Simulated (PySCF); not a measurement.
A GIAO shielding run with PySCF (density fitting, non-relativistic, gas phase) on `InChI=1S/C7H11FSi2/c1-3-5-7-6-10(8,4-2)9-7/h2,6H,3,5,9H2,1H3/t10-/m0/s1`:

```
$ OMP_NUM_THREADS=1 python probes_run.py task.json out

{"job": {"kind": "nmr", "xc": "PBE0", "basis": "pcSseg-1"}, "charge": 0, "multiplicity": 1}
C      5.289097     0.429747     0.049921
C      4.219631    -0.066395     0.285334
Si     2.562086    -0.831511     0.582022
F      2.857350    -1.913689     1.764540
C      1.174246     0.383704     1.022770
C      0.202673     0.127172     0.128923
C     -1.112174     0.821447     0.042531
C     -2.274432    -0.164506     0.178992
C     -3.624033     0.535213     0.084894
Si     0.883937    -1.295372    -0.956490
H      6.228784     0.864437    -0.138673
H      1.102865     1.146723     1.785989
H     -1.189253     1.587494     0.820451
H     -1.186202     1.320529    -0.929472
H     -2.192922    -0.677734     1.139939
H     -2.195475    -0.917783    -0.608332
H     -4.435674    -0.181949     0.183071
H     -3.725427     1.039920    -0.873619
H     -3.725728     1.277273     0.874035
H      0.098955    -2.536644    -0.911371
H      1.032777    -0.931135    -2.371225
```

Hardware: 1 thread of an Arm Neoverse N1, shared host. The job also computes population analyses, field gradients, ring-centre shieldings.

(1) How large is the calculation?

(2) How long does it take, and how much memory does it need?

Results:

(1) 90 electrons, 239 basis functions and 1282 auxiliary functions.

(2) 100 s of wall time, with 14 SCF cycles and 5 response iterations; peak memory 1.1 GiB. Times on a shared host scatter by some tens of per cent.
